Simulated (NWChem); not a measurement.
```csv
,SMILES,formula,geometry optimised at
A,N[SiH](O)Br,SiNH4OBr,PBE0/def2-SVP
B,CO/C=N/C=O,C3H5NO2,B3LYP/6-31G* (spherical d)
C,CB(S)S,CH5BS2,B3LYP/6-31G* (spherical d)
D,[NH]=[Ti]([OH])[F],TiNH2OF,PBE-D3(BJ)/def2-SVP
```

### Question
Rank by dipole moment, lowest first, as NWChem gives it at B3PW91/6-31G*. Flexible species stand in one conformer each, which need not be the lowest.

### Answer
C (0.73 D), A (1.34 D), D (2.41 D), B (3.21 D)
